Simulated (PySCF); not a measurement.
Cartesian coordinates in Å; atom numbers follow the order of the lines, from 1:
```xyz
16

Al   -0.4267    1.2362    0.5798
H    -1.9784    1.3959    0.8984
H     0.5987    2.4107    0.8979
O    -0.1271    0.4745   -1.0935
C    -0.4311    0.9534   -2.3843
Al    0.4955   -1.2036   -0.5707
H     2.0400   -1.4001   -0.8974
H    -0.5690   -2.3477   -0.8770
O     0.2175   -0.4327    1.1037
C     0.3899   -0.9846    2.3893
H    -0.7590    2.0026   -2.3334
H    -1.2402    0.3588   -2.8387
H     0.4587    0.9033   -3.0318
H     1.4597   -1.0453    2.6462
H    -0.0476   -1.9946    2.4355
H    -0.1152   -0.3608    3.1425
```

PySCF calculation with σ from GIAO-B3LYP/pcSseg-1 (pcSseg-2 on Al) and geometry: PBE0-D3(BJ)/def2-SVP; averaged over atoms made equivalent by symmetry, fast rotation or ring inversion, no solvent model, a single conformation, non-relativistic.

Shifts are taken against calculated references (same method and geometry level): TMS for ¹³C (179.24 ppm), ¹H (31.38 ppm); ²⁷Al (571.15 ppm) against [Al(H2O)6]3+; ¹⁷O (334.04 ppm) vs H2O.

```tsv
atoms	nucleus	count	δ (ppm)
H11/H12/H13/H14/H15/H16	¹H	6	?
H2/H3/H7/H8	¹H	4	4.21
C5/C10	¹³C	2	50.9
Al1/Al6	²⁷Al	2	?
O4/O9	¹⁷O	2	9.3
```

Q: Fill in the missing shifts.

A: 
- H11/H12/H13/H14/H15/H16: 3.66 ppm, hydrogen on a carbon bonded to O
- Al1/Al6: 149.3 ppm, aluminium bonded to 2 O, 2 H

Hydrides on Al or Ga are broadened by the quadrupolar metal nucleus. Shifts are as computed, not scaled to solution data. Of 1309 compounds with measured shifts, 239 miss one by over three times the rms of a fit or turn the order of signals round; such compounds aren't used in these exercises. Experimental scales use liquid or dissolved standards, which lie at an offset from isolated H2O (liquid H2O: subtract about 36 ppm).

The B3LYP/pcSseg-1 Al:pcSseg-2 NMR shielding run behind this (16 atoms in its input) took 25 s of wall time on one thread of Arm Neoverse V2, with a peak memory of 1.3 GiB. The host was shared with other jobs, which can slow a run.
